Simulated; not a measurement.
Consider the hydrogen abstraction from a Ga–H bond: `C[N](C)[GaH2]` + `[OH]`• → `C[N](C)[GaH]`• + H₂O.

Calculated with an electronic-structure code (gas phase, PBE0-D4/def2-TZVP geometries, no zero-point term in ΔE). CCSD(T)/CBS is the MP2 limit (def2-TZVPP, def2-QZVPP) plus CCSD(T) − MP2 in def2-TZVPP, frozen cores. This one scheme is used for every species. Functionals use def2-TZVPP. B3LYP here is the variant with VWN-RPA as its local correlation; programs differ in this. Open shells (•) are unrestricted, without spin–orbit coupling. For Ga outer-core shells are correlated without core-valence functions, which leaves a few kJ/mol of doubt a bond. Scalar relativity is left out up to krypton.

```csv
level,ΔE (kJ/mol),difference from CCSD(T)/CBS
r2SCAN-D4,-157.0,0.2
PBE0-D4,-158.8,-1.6
B3LYP-D4,-154.6,2.6
ωB97X-V,-145.3,11.9
B2PLYP,-158.0,-0.8
r2SCAN,-157.5,-0.3
B3LYP,-157.3,-0.1
SCS-MP2/def2-TZVPP,-160.6,-3.4
CCSD/def2-TZVPP,-145.6,11.6
HF/CBS(def2),-90.4,66.8
CCSD(T)/CBS,-157.2,0
```

Largest T1 diagnostic among the species: 0.016.

From PBE to PBE0 (25 % exact exchange), in def2-TZVPP and without D4, ΔE moves by +15.6 kJ/mol. In def2-TZVPP, CCSD(T) changes the Hartree–Fock value by −62.3 kJ/mol (the triples alone add −6.3 kJ/mol) and MP2 changes it by −87.5 kJ/mol.

CCSD(T)/CBS has its own doubt, a few kJ/mol and more with outer-core shells, so smaller differences from it don't rank the levels.

Wall-clock times of runs on species here (2 to 12 atoms): PBE0-D4/def2-TZVPP single point (4 runs), 0.2 to 13 s each on 2 to 4 threads; MP2/def2-QZVPP single point, 23 s on one NVIDIA H100 GPU, with 2 threads. They ran on AMD EPYC 7R13 or Arm Neoverse V1 (where recorded). Some hosts and some GPUs were shared with other jobs. The program was a development build.
